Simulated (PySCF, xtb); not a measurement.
C5H7F, SMILES C[C@@H]1C=C[C@@H]1F.

GFN2-xTB (xtb 6.7.1) at its own geometry gives an orbital gap of 5.07 eV and a dipole moment of 2.20 D.

Coordinates come from a B3LYP-D3(BJ)/def2-SVP optimisation. The structure was generated by enumeration; whether it is a known compound was not checked.

**Question.** What does PBE0/def2-TZVP (PySCF) give? (An estimate is asked for; the answer gives what the named calculation found.)

**Answer.** gap 7.51 eV (levels -7.70 and -0.19 eV), dipole 1.84 D.
